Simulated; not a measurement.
Values are calculated unless marked as measured or tabulated.
Am39+, configuration [Kr] 4d10 4f9 5d1 (not the ground configuration).

Level of theory: Dirac Kohn-Sham, PBEsol, spin-unpolarised, spherical densities, point nucleus; open shells are shared between the two j in proportion to 2j + 1 (a radial shooting solver on a logarithmic mesh with Libxc functionals).

Energy parts (eV):
total: -806987.70
kinetic: 1014105.14
electron-nucleus: -2020956.63
Hartree: 211856.74
exchange-correlation: -11992.95

Orbitals (lengths in bohr, moments of r in powers of bohr; r(90%) holds 90 % of the orbital's charge):
1s1/2: occ. 2; eigenvalue (eV) -126788.0; <1/r> 130.7; r(90%) 0.0242
2s1/2: occ. 2; eigenvalue (eV) -25162.59; <1/r> 33.25; r(90%) 0.0852
2p1/2: occ. 2; eigenvalue (eV) -24335.51; <1/r> 33.10; r(90%) 0.0736
2p3/2: occ. 4; eigenvalue (eV) -19835.48; <1/r> 23.66; r(90%) 0.0878
3s1/2: occ. 2; eigenvalue (eV) -7488.110; <1/r> 12.08; r(90%) 0.206
3p1/2: occ. 2; eigenvalue (eV) -7115.354; <1/r> 11.96; r(90%) 0.198
3p3/2: occ. 4; eigenvalue (eV) -6062.485; <1/r> 9.457; r(90%) 0.224
3d3/2: occ. 4; eigenvalue (eV) -5485.595; <1/r> 9.354; r(90%) 0.200
3d5/2: occ. 6; eigenvalue (eV) -5275.574; <1/r> 8.869; r(90%) 0.207
4s1/2: occ. 2; eigenvalue (eV) -2923.193; <1/r> 5.335; r(90%) 0.422
4p1/2: occ. 2; eigenvalue (eV) -2754.008; <1/r> 5.229; r(90%) 0.422
4p3/2: occ. 4; eigenvalue (eV) -2453.140; <1/r> 4.379; r(90%) 0.467
4d3/2: occ. 4; eigenvalue (eV) -2188.912; <1/r> 4.231; r(90%) 0.465
4d5/2: occ. 6; eigenvalue (eV) -2131.733; <1/r> 4.064; r(90%) 0.477
4f5/2: occ. 3.85714; eigenvalue (eV) -1793.536; <1/r> 3.859; r(90%) 0.456
4f7/2: occ. 5.14286; eigenvalue (eV) -1776.996; <1/r> 3.798; r(90%) 0.461
5s1/2: occ. 0; eigenvalue (eV) -1505.404; <1/r> 2.765; r(90%) 0.758
5p1/2: occ. 0; eigenvalue (eV) -1428.815; <1/r> 2.695; r(90%) 0.771
5p3/2: occ. 0; eigenvalue (eV) -1319.805; <1/r> 2.377; r(90%) 0.832
5d3/2: occ. 0.4; eigenvalue (eV) -1200.671; <1/r> 2.274; r(90%) 0.857
5d5/2: occ. 0.6; eigenvalue (eV) -1179.515; <1/r> 2.213; r(90%) 0.873

The highest occupied level is 5d5/2 at -1179.5 eV. The configuration is held as typed, so some empty levels lie below it. Summed over all electrons, <r^2> = 3.862 bohr^2, which gives a Langevin (diamagnetic) susceptibility term of -3.06 x 10^-6 cm^3/mol. The density falls to 0.001 e/bohr^3 at r = 1.26 bohr.

Timing: the calculation behind this took 0.15 s of wall time on one thread (processor not recorded).
